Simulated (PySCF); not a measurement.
Compounds:
1. SMILES Clc1ccc(-n2nccn2)cc1, C8H6ClN3
2. SMILES Cc1pccc(F)p1, C5H5FP2
3. SMILES C#CC1=C/C(=C/C(C)=O)C1=C, C10H8O
4. SMILES FCc1cccc(O[SiH3])c1, C7H9FOSi
5. SMILES F/C(CC=C)=C(/C)C#N, C7H8FN
6. SMILES C#CC1=C(F)N(C)CC1, C7H8FN
7. SMILES Cc1ccpc(F)p1, C5H5FP2

How the numbers were obtained: GIAO PBE0/pcSseg-1 shieldings, GFN2-xTB geometry, in PySCF 2.14.0 with density-fitted response routines (no relativistic terms, rapidly exchanging positions averaged, isolated molecule, a single conformation).

Referencing at the same level of theory: 1H, 13C vs TMS. Shifts are as computed. Against solution values, carbons near 30 ppm lie about +3 ppm off and those near 130 ppm about +5 ppm; carbons on Cl a further +6 ppm. Of 1211 compounds with measured shifts, 218 miss one by over three times the rms of a fit or turn the order of signals round; such compounds aren't used in these exercises. Carbons bonded to Cl come out too deshielded.

Task: Which show a 13C signal between 60 and 100 ppm?

Result: 3 (79.4: alkyne carbon); 4 (86.6: sp3 CH2 bonded to F, on an aromatic ring); 5 (95.1: fully substituted alkene carbon); 6 (89.1, 81.2, 70.5: terminal alkyne carbon, alkyne carbon, β carbon of an enol-ether or enamine type C=C).

Task: Which show a 1H signal between 4.5 and 6.5 ppm from a carbon-bound hydrogen?

Result: 3 (5.90, 5.59: hydrogen on an α carbon of a C=C–C=O unit, hydrogen on a terminal =CH2 carbon); 4 (5.94: hydrogen on an sp3 CH2 bonded to F, on an aromatic ring); 5 (5.96, 5.63, 5.46: hydrogen on an alkene CH, hydrogen on a terminal =CH2 carbon).

Task: Which give exactly 10 13C signals?

Result: 3 (δ 200.3, 164.5, 157.2, 156.0, 150.9, 117.6, 115.0, 109.1, 79.4, 35.5).

Cost: 7 timed runs behind this (PBE0/pcSseg-1 NMR shielding; inputs of 13 to 19 atoms) took 21 s to 1.8 min of wall time each (median 29 s), on one thread of various Arm Neoverse and Intel Xeon processors (where recorded). Some hosts were shared, so the times are rough.
